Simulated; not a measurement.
Results of a calculation; reference values are marked as such.
Mc, configuration [Rn] 5f14 6d10 7s2 7p2 7d1 (a chosen configuration; the ground configuration is not known).

Level of theory: non-relativistic Kohn-Sham, BLYP, spin-unpolarised, spherical densities, point nucleus; relativity is left out, which matters for an element this heavy (a radial shooting solver on a logarithmic mesh with Libxc functionals).

Energy parts (eV):
part                       energy
total                 -1186154.22
kinetic                1186000.94
electron-nucleus      -2808515.55
Hartree                 453414.65
exchange-correlation    -17054.25

Orbitals (lengths in bohr, moments of r in powers of bohr; r(90%) holds 90 % of the orbital's charge):
[
 {"orbital": "1s", "occ.": "2", "eigenvalue (eV)": "-159681.4", "r(90%)": "0.0233"},
 {"orbital": "2s", "occ.": "2", "eigenvalue (eV)": "-28997.51", "r(90%)": "0.0833"},
 {"orbital": "2p", "occ.": "6", "eigenvalue (eV)": "-28258.80", "r(90%)": "0.0738"},
 {"orbital": "3s", "occ.": "2", "eigenvalue (eV)": "-7896.246", "r(90%)": "0.194"},
 {"orbital": "3p", "occ.": "6", "eigenvalue (eV)": "-7516.623", "r(90%)": "0.187"},
 {"orbital": "3d", "occ.": "10", "eigenvalue (eV)": "-6806.285", "r(90%)": "0.166"},
 {"orbital": "4s", "occ.": "2", "eigenvalue (eV)": "-2273.280", "r(90%)": "0.388"},
 {"orbital": "4p", "occ.": "6", "eigenvalue (eV)": "-2084.555", "r(90%)": "0.388"},
 {"orbital": "4d", "occ.": "10", "eigenvalue (eV)": "-1729.206", "r(90%)": "0.383"},
 {"orbital": "4f", "occ.": "14", "eigenvalue (eV)": "-1227.573", "r(90%)": "0.362"},
 {"orbital": "5s", "occ.": "2", "eigenvalue (eV)": "-581.4800", "r(90%)": "0.744"},
 {"orbital": "5p", "occ.": "6", "eigenvalue (eV)": "-497.4679", "r(90%)": "0.765"},
 {"orbital": "5d", "occ.": "10", "eigenvalue (eV)": "-343.9440", "r(90%)": "0.814"},
 {"orbital": "5f", "occ.": "14", "eigenvalue (eV)": "-144.7802", "r(90%)": "0.937"},
 {"orbital": "6s", "occ.": "2", "eigenvalue (eV)": "-107.9334", "r(90%)": "1.52"},
 {"orbital": "6p", "occ.": "6", "eigenvalue (eV)": "-78.6030", "r(90%)": "1.65"},
 {"orbital": "6d", "occ.": "10", "eigenvalue (eV)": "-31.1374", "r(90%)": "2.07"},
 {"orbital": "7s", "occ.": "2", "eigenvalue (eV)": "-12.6266", "r(90%)": "3.83"},
 {"orbital": "7p", "occ.": "2", "eigenvalue (eV)": "-6.6297", "r(90%)": "4.73"},
 {"orbital": "7d", "occ.": "1", "eigenvalue (eV)": "-0.5734", "r(90%)": "12.3"}
]

The highest occupied level is 7d at -0.573 eV. The electron density at the nucleus is 1.106e+06 e/bohr^3. Virial ratio -V/T = 2.00013. Summed over all electrons, <r^2> = 158.2 bohr^2, which gives a Langevin (diamagnetic) susceptibility term of -125 x 10^-6 cm^3/mol. The density falls to 0.001 e/bohr^3 at r = 5.11 bohr.

The calculation behind this took 0.23 s of wall time on one thread (processor not recorded).
